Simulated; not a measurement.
Reactions of CH5FO2Si (`OCO[SiH2]F`).

Isolated molecules relaxed with PBE0-D4/def2-TZVP; ΔE leaves out vibrations. CCSD(T)/CBS is the MP2 limit (def2-TZVPP, def2-QZVPP) plus CCSD(T) − MP2 in def2-TZVPP, frozen cores. This one scheme is used for every species, atoms too. DFT in def2-TZVPP. No spin–orbit coupling; open shells (•) take unrestricted orbitals. Spin–orbit coupling would lower the free atoms: a little for C, F, O, Si. Elements past krypton have def2 core potentials. For Br, I, Se outer-core shells are correlated without core-valence functions, so the limit isn't a true one: a few kJ/mol of doubt a bond, and 10 to 20 or more in all where bonds break to atoms. Scalar relativity is left out up to krypton. Each species was taken in one conformer, which may not be the lowest.

| reaction | ωB97X-V (eV) | CCSD/CBS(def2) (eV) | PBE0-D4 (eV) | CCSD(T)/CBS(def2) (eV) |
| --- | --- | --- | --- | --- |
| `OCO[SiH2]F` → C• + F• + 5 H• + 2 O• + Si• | 39.67 | 39.16 | 39.18 | 39.74 |
| `OCO[SiH2]F` + `ClCBr` → `F[SiH2]C(Cl)Br` + `OCO` | 1.13 | 1.13 | 1.04 | 1.09 |
| `OCO[SiH2]F` → `OC[SiH](O)F` | -0.38 | -0.43 | -0.44 | -0.44 |
| `OCO[SiH2]F` + HI → `F[SiH2]OCI` + H₂O | 0.02 | -0.13 | -0.08 | -0.18 |
| `OCO[SiH2]F` + `C[SiH2]N` → `C[SiH2]N[SiH2]F` + `OCO` | 0.23 | 0.23 | 0.18 | 0.22 |
| `OCO[SiH2]F` → `OCO` + `F[SiH]` | 3.28 | 3.20 | 3.21 | 3.21 |
| `OCO[SiH2]F` + H₂Se → `F[SiH2]OC[SeH]` + H₂O | -0.02 | -0.13 | -0.10 | -0.16 |
| `OCO[SiH2]F` + H₂S → `OCO[SiH2]S` + H–F | 0.86 | 0.87 | 0.72 | 0.82 |
| `OCO[SiH2]F` + `N=C=O` → `O=C=N[SiH2]F` + `OCO` | 0.05 | 0.02 | 0.01 | 0.04 |
| `OCO[SiH2]F` → `CO[SiH](O)F` | -1.70 | -1.81 | -1.70 | -1.80 |

Largest T1 diagnostic: 0.018, for `N=C=O`.

Wall times of runs on species here (2 to 13 atoms): PBE0-D4/def2-TZVPP single point (19 runs), 0.15 to 4.3 s each; wB97X-V/def2-TZVPP single point (19 runs), 0.4 to 11 s each; MP2/def2-QZVPP single point (11 runs), 4.7 to 31 s each; CCSD(T)/def2-TZVPP single point (19 runs), 0.25 s to 4.8 min each. They ran on 2 to 4 threads of various AMD EPYC, Arm Neoverse and Intel Xeon processors (where recorded). Some hosts were shared, and the program was a development build.
